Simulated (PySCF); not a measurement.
Choosing a molecule for a target property.

Each SMILES stands for a single optimised conformer of the isolated species, non-relativistic unless stated. Electronic properties by PySCF.

Dipoles, sizes and rotational constants follow the conformer. The torsions of the flexible species, by atom-mapped SMILES:
- `[CH2:1]=[CH:2]/[CH:3]=[CH:4]/[CH2:5][CH2:6][F:7]`: C1–C2–C3–C4 179°, C3–C4–C5–C6 -121°, C4–C5–C6–F7 -66°
- `[CH2:1]=[CH:2]/[C:3]([CH3:4])=[CH:5]\[CH2:6][F:7]`: C1–C2–C3–C4 0°, C3–C5–C6–F7 180°

The conformers of `FC1=CCCCC1` aren't listed.

Problem. Wanted: lowest triplet excitation (Tamm–Dancoff) above 3.1 eV (TDA PBE0/def2-SVPD) and static isotropic polarisability below 66 au (PBE0/def2-SVPD), at GFN2-xTB geometries. Which candidate meets both?
A. `C=C/C(C)=C\CF`
B. `Cc1[nH]ccc1`
C. `FC1=CCCCC1`
D. `FCC/C=C/C=C`

Solution. B. Computed values:
```csv
species,lowest triplet excitation (Tamm–Dancoff),static isotropic polarisability
C=C/C(C)=C\CF,3.07 eV,78.4 au
FCC/C=C/C=C,3.17 eV,82.0 au
Cc1[nH]ccc1,4.28 eV,64.1 au
FC1=CCCCC1,4.38 eV,68.3 au
```

Time and hardware: 4 timed runs behind this (TDDFT PBE0/def2-SVPD; inputs of 13 to 16 atoms) took 15 to 30 s of wall time each, on one thread of various AMD EPYC, Arm Neoverse and Intel Xeon processors. The hosts were shared with other jobs, which can slow a run.
